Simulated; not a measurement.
Computed with an electronic-structure code on PBE0-D4/def2-TZVP structures; ΔE is electronic, products minus reactants. CBS: MP2 limit from def2 TZ/QZ plus the TZ coupled-cluster correction, frozen cores. This one scheme is used for every species. DFT in def2-TZVPP. B3LYP here is the variant with VWN-RPA as its local correlation; programs differ in this. For Br outer-core shells are correlated without core-valence functions, which leaves a few kJ/mol of doubt a bond. Scalar relativity is left out up to krypton. Each species was taken in one conformer, which may not be the lowest.

Consider the ligand exchange at the Al–C bond: `[CH3][AlH][CH2]Br` + HCl → `[CH3][AlH][Cl]` + `CBr`.

Problem. Is it downhill or uphill in electronic energy at CCSD(T)/CBS, and by how much? (An estimate is asked.)

Solution. The program gave: Downhill: ΔE = -173.5 kJ/mol.

Problem. What do these levels give: B3LYP-D4, ωB97M-V, B2PLYP, B3LYP, SCS-MP2/def2-TZVPP, CCSD(T)/def2-TZVPP, HF/def2-QZVPP, MP2/def2-QZVPP, SCS-MP2/def2-QZVPP, HF/CBS(def2), MP2/CBS(def2), CCSD/CBS(def2)? (Estimate.)

Solution. The calculation gave: B3LYP-D4 -175.3, ωB97M-V -174.6, B2PLYP -180.0, B3LYP -181.0, SCS-MP2/def2-TZVPP -177.7, CCSD(T)/def2-TZVPP -172.8, HF/def2-QZVPP -195.3, MP2/def2-QZVPP -176.9, SCS-MP2/def2-QZVPP -178.4, HF/CBS(def2) -195.3, MP2/CBS(def2) -177.2, CCSD/CBS(def2) -175.9 kJ/mol.

Largest T1 diagnostic among the species: 0.009.

The D4 term adds +5.7 kJ/mol with B3LYP and +3.2 kJ/mol with PBE0; it sums over pairs of atoms, weighted by their polarisabilities, and B3LYP, whose exchange is more repulsive, gets the larger term. From PBE to PBE0 (25 % exact exchange), in def2-TZVPP and without D4, ΔE moves by −4.5 kJ/mol. In def2-TZVPP, CCSD(T) changes the Hartree–Fock value by +22.7 kJ/mol (the triples alone add +2.5 kJ/mol) and MP2 changes it by +18.9 kJ/mol.

Wall-clock times of runs on species here (2 to 10 atoms): CCSD(T)/def2-QZVPP single point, 0.95 s on 2 threads; B97M-V/def2-TZVPP single point (3 runs), 0.7 to 5.5 s each on 2 threads; PBE0-D4/def2-TZVP relaxation (4 runs), 0.65 to 17 s each on 2 to 4 threads; PBE0-D4/def2-TZVP vibrational analysis (3 runs), 1.5 to 58 s each on 2 threads. The processor was Arm Neoverse V1 (where recorded). Some hosts were shared, so the times are rough. The program was a development build.
